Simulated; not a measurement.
Q: Valence configurations of Rg I (all share [Rn]). Method: Dirac Kohn-Sham, PBE, spin-unpolarised, spherical densities, finite nucleus; open shells fill j = l - 1/2 first; Fermi nuclear charge, rms radius 6.05 fm (estimated from 0.836 A^(1/3) + 0.57 fm); computed with a radial shooting solver on a logarithmic mesh with Libxc functionals. Order these by energy: 5f13 6d9 7s2 7p1; 5f13 6d10 7s2; 5f14 6d10 7s0.5 7p0.5; 5f14 6d10 7p1; 5f13 6d9.5 7s2 7p0.5; 5f14 6d10 7s1; 5f14 6d9 7s1 7p1; 5f14 6d9.5 7s1.5; 5f14 6d8 7s1 7p2; 5f14 6d9 7s2.

A: From the lowest, in eV above it: 5f14 6d9 7s2 0.000; 5f14 6d9.5 7s1.5 1.345; 5f14 6d10 7s1 2.775; 5f14 6d10 7s0.5 7p0.5 5.819; 5f14 6d9 7s1 7p1 6.363; 5f14 6d10 7p1 8.917; 5f14 6d8 7s1 7p2 10.971; 5f13 6d10 7s2 57.567; 5f13 6d9.5 7s2 7p0.5 59.954; 5f13 6d9 7s2 7p1 62.626. A standard periodic table (an extrapolation for this element) lists [Rn] 5f14 6d10 7s1 as the ground configuration; this level of theory puts 5f14 6d9 7s2 lower, by 2.775 eV. The energies are those of spherical spin-averaged densities, not of single terms.

Timing: 10 timed runs behind this took 0.16 to 0.18 s of wall time each (median 0.17 s), on one thread (processor not recorded).
